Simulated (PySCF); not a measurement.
# Distorted geometries of [La(HCOO)]2+

[La(HCOO)]2+ (singlet). PySCF 2.14.0, RKS BP86, La lcecp-1-SVP with ECP46, O def2-SVP, C def2-SVP, H def2-SVP; non-relativistic Hamiltonian with scalar-relativistic core potentials where named; density fitting; no spin-orbit coupling. Relaxed geometry:

```xyz
5

La    0.0000    0.0000   -0.3907
O     1.1014    0.0000    1.6033
O    -1.1014    0.0000    1.6033
C     0.0000    0.0000    2.2884
H     0.0000    0.0000    3.4047
```

Problem. Order these distorted geometries by energy above the relaxed one, lowest first.
A.
```xyz
5

La   -0.0474   -0.0761   -0.2874
O     1.0691   -0.0287    1.5863
O    -1.1617    0.0548    1.5292
C     0.1259    0.0326    2.3632
H     0.0142    0.0175    3.3177
```
B.
```xyz
5

La    0.0176   -0.0098   -0.4385
O     1.1047    0.0323    1.6312
O    -1.0928    0.0323    1.6032
C    -0.0517    0.0116    2.2821
H     0.0222   -0.0664    3.4311
```
C.
```xyz
5

La   -0.0852   -0.0276   -0.4409
O     1.1212    0.0996    1.6972
O    -1.1375   -0.0284    1.6339
C    -0.0029   -0.0205    2.3489
H     0.1044   -0.0231    3.2698
```

Solution. B (0.15 eV), C (1.10 eV), A (1.47 eV).

Problem. Which forces (eV/Å) act in the one that lies 1.10 eV up?

Solution. 
```
La    0.15   0.12   1.83
O    -1.64  -0.39  -1.06
O     1.81  -0.24   0.34
C    -0.39   0.83 -11.75
H     0.07  -0.31  10.63
```
Forces carry noise of the integration grid, about 0.01 to 0.03 eV/Å.

Time and hardware: 4 timed runs behind this (inputs of 5 atoms) took 3 to 24 s of wall time each, on 2 threads of Arm Neoverse V1. The hosts were shared with other jobs, which can slow a run.
